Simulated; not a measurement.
Species: Lr I. Configuration: [Rn] 5f14 7s2 7p0.5 6d0.5 (fractional occupations, a model configuration). Method: scalar-relativistic Kohn-Sham, r2SCAN, spin-polarised, spherical densities, finite nucleus; open shells are filled with parallel spins first (spin-orbit coupling, left out, can overturn this in heavy ions); meta-GGA in the generalised Kohn-Sham scheme; Fermi nuclear charge, rms radius 5.95 fm (estimated from 0.836 A^(1/3) + 0.57 fm); computed with a radial shooting solver on a logarithmic mesh with Libxc functionals.

Unscreened Slater integrals over Kohn-Sham orbitals (hartree). They are taken over the spin-up orbitals.

integral,value
"F0(7p,7p)",0.17179
"F2(7p,7p)",0.091760
"F0(7p,6d)",0.20390
"F2(7p,6d)",0.079590
"G1(7p,6d)",0.070152
"G3(7p,6d)",0.046204
"F0(7p,7s)",0.20031
"G1(7p,7s)",0.10267
"F0(7p,5f)",0.22551
"F2(7p,5f)",0.024855
"G2(7p,5f)",0.0058669
"G4(7p,5f)",0.0051364
"F0(6d,6d)",0.29782
"F2(6d,6d)",0.14411
"F4(6d,6d)",0.091673
"F0(6d,7s)",0.27318
"G2(6d,7s)",0.11601
"F0(6d,5f)",0.39909
"F2(6d,5f)",0.098250
"F4(6d,5f)",0.046973
"G1(6d,5f)",0.046275
"G3(6d,5f)",0.034805
"G5(6d,5f)",0.026218
"F0(7s,7s)",0.25933
"F0(7s,5f)",0.33336
"G3(7s,5f)",0.014250
"F0(5f,5f)",0.92325
"F2(5f,5f)",0.45619
"F4(5f,5f)",0.29801
"F6(5f,5f)",0.21900

Derived for the open shells (J is the average intra-shell exchange parameter used in DFT+U). 7p: J = F2/5 = 0.01835 hartree. 6d: Racah B = F2/49 - 5 F4/441 = 0.001902 hartree, C = 35 F4/441 = 0.007276 hartree, C/B = 3.83, F4/F2 = 0.636, J = (F2 + F4)/14 = 0.01684 hartree.

Run time: the calculation behind this took 0.59 s (wall time) on one thread (processor not recorded).
